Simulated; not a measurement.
The hassium ion Hs+, [Rn] 5f14 6d5 7s2. Calculated with a radial shooting solver on a logarithmic mesh with Libxc functionals: non-relativistic Kohn-Sham, exchange-only PBE, spin-polarised, spherical densities, point nucleus. Every spin shell is full or empty, so the densities are truly spherical. Functionals are evaluated on that one density, not self-consistently. Rank these exchange functionals by their error against the exact value of the orbitals, and give that value: LDA, PBE, PBEsol, revPBE, PW86, WC, AM05, SOGGA, B86b, APBE, TPSS, SCAN, r2SCAN, TASK.

Answer. Exact: -561.048 hartree. From best to worst, with 100 (|E| - |E exact|)/|E exact| (equal figures are ties): B86b -0.04, SCAN -0.04, APBE +0.18, r2SCAN -0.26, revPBE -0.27, PBE -0.34, PW86 -0.49, TPSS -0.50, WC -0.56, PBEsol -1.60, SOGGA -1.60, TASK -1.62, AM05 -3.17, LDA -3.32.

Time and hardware: the calculation behind this needed 0.51 s (wall time) on one thread (processor not recorded).
